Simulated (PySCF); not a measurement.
Isomers of C6H11F3Ge, mass 214.002 u with the commonest isotopes. Computed with PBE0-D3(BJ)/def2-SVP geometry optimisation, gas phase (PySCF). One conformer each, none proved a minimum here; rigid rotors.

Question: Order these by dipole moment, largest first.
A. `[F:1][C:2]([F:3])([F:4])[C@@H:5]1[CH2:6][CH2:7][CH2:8][GeH2:9][CH2:10]1` with C2–C5–C6–C7 -66°, C5–C6–C7–C8 -66°, C6–C7–C8–Ge9 54°, C7–C8–Ge9–C10 -39°
B. `[CH3:1][Ge@@H:2]1[CH2:3][CH2:4][CH2:5][C@H:6]1[C:7]([F:8])([F:9])[F:10]` with C1–Ge2–C3–C4 -98°, Ge2–C3–C4–C5 -40°, C3–C4–C5–C6 52°, C4–C5–C6–C7 -162°
C. `[F:1][C:2]([F:3])([F:4])[CH2:5][C@H:6]1[CH2:7][CH2:8][CH2:9][GeH2:10]1` with C2–C5–C6–C7 165°, C5–C6–C7–C8 86°, C6–C7–C8–C9 54°, C7–C8–C9–Ge10 -40°, C8–C9–Ge10–C6 16°
D. `[CH3:1][C@@H:2]1[CH2:3][GeH2:4][CH2:5][C@@H:6]1[C:7]([F:8])([F:9])[F:10]` with C1–C2–C3–Ge4 -167°, C2–C3–Ge4–C5 11°, C3–Ge4–C5–C6 14°, Ge4–C5–C6–C7 90°
E. `[CH3:1][Ge@@H:2]1[CH2:3][CH2:4][C@H:5]([C:6]([F:7])([F:8])[F:9])[CH2:10]1` with C1–Ge2–C3–C4 -100°, Ge2–C3–C4–C5 -40°, C3–C4–C5–C6 178°, C4–C5–C10–Ge2 -36°

Answer: B (2.92 D), C (2.59 D), E (2.40 D), A (2.20 D), D (2.02 D).

Question: Order these by out-of-plane moment Σ m c² = (Ia + Ib − Ic)/2, largest first.
A. `[F:1][C:2]([F:3])([F:4])[CH2:5][C@H:6]1[CH2:7][CH2:8][CH2:9][GeH2:10]1` with C2–C5–C6–C7 165°, C5–C6–C7–C8 86°, C6–C7–C8–C9 54°, C7–C8–C9–Ge10 -40°, C8–C9–Ge10–C6 16°
B. `[CH3:1][C@@H:2]1[CH2:3][GeH2:4][CH2:5][C@@H:6]1[C:7]([F:8])([F:9])[F:10]` with C1–C2–C3–Ge4 -167°, C2–C3–Ge4–C5 11°, C3–Ge4–C5–C6 14°, Ge4–C5–C6–C7 90°
C. `[F:1][C:2]([F:3])([F:4])[C@@H:5]1[CH2:6][CH2:7][CH2:8][GeH2:9][CH2:10]1` with C2–C5–C6–C7 -66°, C5–C6–C7–C8 -66°, C6–C7–C8–Ge9 54°, C7–C8–Ge9–C10 -39°
D. `[CH3:1][Ge@@H:2]1[CH2:3][CH2:4][C@H:5]([C:6]([F:7])([F:8])[F:9])[CH2:10]1` with C1–Ge2–C3–C4 -100°, Ge2–C3–C4–C5 -40°, C3–C4–C5–C6 178°, C4–C5–C10–Ge2 -36°
E. `[CH3:1][Ge@@H:2]1[CH2:3][CH2:4][CH2:5][C@H:6]1[C:7]([F:8])([F:9])[F:10]` with C1–Ge2–C3–C4 -98°, Ge2–C3–C4–C5 -40°, C3–C4–C5–C6 52°, C4–C5–C6–C7 -162°
F. `[CH3:1][Ge@@H:2]1[CH2:3][CH2:4][CH2:5][C@@H:6]1[C:7]([F:8])([F:9])[F:10]` with C1–Ge2–C3–C4 -134°, Ge2–C3–C4–C5 39°, C3–C4–C5–C6 -52°, C4–C5–C6–C7 162°
G. `[CH3:1][C@@H:2]1[CH2:3][GeH2:4][CH2:5][C@H:6]1[C:7]([F:8])([F:9])[F:10]` with C1–C2–C3–Ge4 -86°, C2–C3–Ge4–C5 -14°, C3–Ge4–C5–C6 -10°, Ge4–C5–C6–C7 -92°
H. `[F:1][C:2]([F:3])([F:4])[GeH2:5][CH:6]1[CH2:7][CH2:8][CH2:9][CH2:10]1` with C2–Ge5–C6–C7 179°, Ge5–C6–C7–C8 -166°, C6–C7–C8–C9 27°, C7–C8–C9–C10 -2°, C8–C9–C10–C6 -23°

Answer: G (108.01 u·Å²), C (95.14 u·Å²), B (89.97 u·Å²), D (88.89 u·Å²), E (83.77 u·Å²), F (79.09 u·Å²), A (74.14 u·Å²), H (65.67 u·Å²).

Question: Order these by radius of gyration √(Σ m r²/M), largest first.
A. `[CH3:1][Ge@@H:2]1[CH2:3][CH2:4][CH2:5][C@@H:6]1[C:7]([F:8])([F:9])[F:10]` with C1–Ge2–C3–C4 -134°, Ge2–C3–C4–C5 39°, C3–C4–C5–C6 -52°, C4–C5–C6–C7 162°
B. `[F:1][C:2]([F:3])([F:4])[CH2:5][C@H:6]1[CH2:7][CH2:8][CH2:9][GeH2:10]1` with C2–C5–C6–C7 165°, C5–C6–C7–C8 86°, C6–C7–C8–C9 54°, C7–C8–C9–Ge10 -40°, C8–C9–Ge10–C6 16°
C. `[CH3:1][C@@H:2]1[CH2:3][GeH2:4][CH2:5][C@@H:6]1[C:7]([F:8])([F:9])[F:10]` with C1–C2–C3–Ge4 -167°, C2–C3–Ge4–C5 11°, C3–Ge4–C5–C6 14°, Ge4–C5–C6–C7 90°
D. `[CH3:1][Ge@@H:2]1[CH2:3][CH2:4][C@H:5]([C:6]([F:7])([F:8])[F:9])[CH2:10]1` with C1–Ge2–C3–C4 -100°, Ge2–C3–C4–C5 -40°, C3–C4–C5–C6 178°, C4–C5–C10–Ge2 -36°

Answer: D (2.337 Å), B (2.258 Å), C (2.092 Å), A (2.046 Å).

```
                                   SMILES  point group  Ia (u·Å²)  Ib (u·Å²)  Ic (u·Å²)      κ  μa (D)  μb (D)  μc (D)
  C[C@@H]1[CH2][GeH2][CH2][C@@H]1C(F)(F)F           C1     345.82     681.10     846.97  -0.66    0.89    1.26    1.31
            FC(F)(F)C[C@H]1CC[CH2][GeH2]1           C1     284.68     880.35    1016.75  -0.88    2.04    1.59    0.21
   C[C@@H]1[CH2][GeH2][CH2][C@H]1C(F)(F)F           C1     348.30     694.68     826.95  -0.72    1.19    1.47    0.78
 [CH3][Ge@@H]1[CH2]C[C@H](C(F)(F)F)[CH2]1           C1     237.39    1020.31    1079.92  -0.97    2.35    0.50    0.01
       FC(F)(F)[C@@H]1CC[CH2][GeH2][CH2]1           C1     315.75     723.22     848.70  -0.79    1.02    1.18    1.55
      [CH3][Ge@@H]1[CH2]CC[C@@H]1C(F)(F)F           C1     353.06     621.88     816.76  -0.52    2.26    0.70    0.04
       [CH3][Ge@@H]1[CH2]CC[C@H]1C(F)(F)F           C1     342.85     666.84     842.14  -0.64    2.66    0.74    0.96
               F[C](F)(F)[GeH2][CH]1CCCC1           C1     260.89     915.40    1044.94  -0.91    2.47    0.84    0.03
[CH3][Ge@@H]1[CH2]C[C@@H](C(F)(F)F)[CH2]1           C1     238.07    1019.03    1089.38  -0.96    2.44    0.28    0.73
```

Cost: 9 timed runs behind this (PBE0-D3(BJ)/def2-SVP geometry optimisation; inputs of 21 atoms) needed 2.5 to 11 min of wall time each (median 5.3 min), on one thread of various Arm Neoverse processors. The hosts were shared with other jobs.
